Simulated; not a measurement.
Dispersion coefficients C6 (hartree bohr^6) between ground-configuration atoms and ions, from the Casimir-Polder integral (3/pi) of alpha_A(iw) alpha_B(iw). Method: scalar-relativistic Kohn-Sham, LB94 model potential, spin-unpolarised, spherical densities, finite nucleus; Fermi nuclear charge, rms radius of each element as measured or else 0.836 A^(1/3) + 0.57 fm; computed with a radial shooting solver on a logarithmic mesh with Libxc functionals. Response by self-consistent Sternheimer equations with the Hartree and adiabatic LDA kernel, the relativistic mass of each level held fixed and spin-orbit coupling left out. For heavy and open-shell atoms this level of theory can miss by tens of per cent.

\begin{tabular}{lrrrrrr}
C6 & Eu3+ & Sb+ & Sb3+ & Nb & Ag & Se2+ \\ \hline
Eu3+ & 33.88 &  &  &  &  &  \\
Sb+ & 70.46 & 175.3 &  &  &  &  \\
Sb3+ & 37.15 & 85.22 & 42.96 &  &  &  \\
Nb & 118.5 & 332.1 & 153.5 & 710.6 &  &  \\
Ag & 77.56 & 198.6 & 95.33 & 393.7 & 229.1 &  \\
Se2+ & 35.09 & 82.09 & 40.98 & 147.8 & 91.54 & 39.43 \\
\end{tabular}

Static polarisabilities (bohr^3): Eu3+ ([Xe] 4f6) 5.966, Sb+ ([Kr] 4d10 5s2 5p2) 22.29, Sb3+ ([Kr] 4d10 5s2) 9.200, Nb ([Kr] 4d4 5s1) 70.05, Ag ([Kr] 4d10 5s1) 31.28, Se2+ ([Ar] 3d10 4s2 4p2) 8.668. The combination rule 2 Ca Cb / ((alpha_b/alpha_a) Ca + (alpha_a/alpha_b) Cb) gives 41.15 for Se2+-Sb3+, against 40.98 from the integral.

Cost: 6 timed runs behind this needed 0.49 to 0.79 s of wall time each (median 0.68 s), on one thread (processor not recorded).
